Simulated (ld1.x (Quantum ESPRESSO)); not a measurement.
## PBE PAW dataset for plutonium, scalar-relativistic all-electron reference.

plutonium (Pu), PAW, made with ld1.x (Quantum ESPRESSO) 7.5 (PBE, scalar-relativistic). Core [Xe] 4f14 5d10 6s2, reference 5f6 6p6 6d0 7s0 7p0 (charge +2). Waves: 7s (bound, empty): rcut 2.20, rcutus 3.00 bohr; 7s channel at 2.68 Ry: rcut 2.20, rcutus 3.00 bohr; 6p (bound): rcut 2.45, rcutus 2.90 bohr; 7p (bound, empty): rcut 2.45, rcutus 2.90 bohr; 6d (bound, empty): rcut 2.25, rcutus 2.40 bohr; 6d channel at -0.05 Ry: rcut 2.25, rcutus 2.40 bohr; 5f (bound): rcut 1.05, rcutus 1.20 bohr; 5f channel at 0.1 Ry: rcut 1.05, rcutus 1.20 bohr. Local part: all-electron potential smoothed inside 1.05 bohr (lloc = -2). Core correction: Bessel-smoothed model core, default radius (core density twice the valence density). Augmentation charge: BESSEL, radius 0.95 bohr.

All-electron outer shells of the reference configuration (PBE, scalar-relativistic, ld1.x):

```
shell  level (eV)  outermost node (bohr)  outermost maximum (bohr)
   5d     -119.20                   0.41                      0.76
   6s      -62.41                   0.75                      1.29
   6p      -35.74                   0.85                      1.56
   5f      -15.21                   0.42                      0.99
   7s      -14.60                   1.68                      3.18
   6d      -13.14                   1.03                      2.27
   7p       -9.71                   2.11                      4.08
```

(1) Is the overlap operator S = 1 + Σ q|β⟩⟨β| positive definite (Bessel basis up to 400 Ry)?

Results:

(1) No: its lowest eigenvalue is -0.379, in the p channel, so the generalised eigenproblem breaks down once the basis is large enough.

Test run stopped at test 1 of 7 (negative rho).

The ghost test of this file was not conclusive. Its overlap operator is not positive definite in a basis up to 400 Ry (lowest eigenvalue s -0.03, p -0.38), so the file is unfit for use: the generalised eigenproblem breaks down once the basis is large enough, and its test numbers describe a broken file.

Time and hardware: the run behind this took 1.8 s of wall time on one thread (processor not recorded).
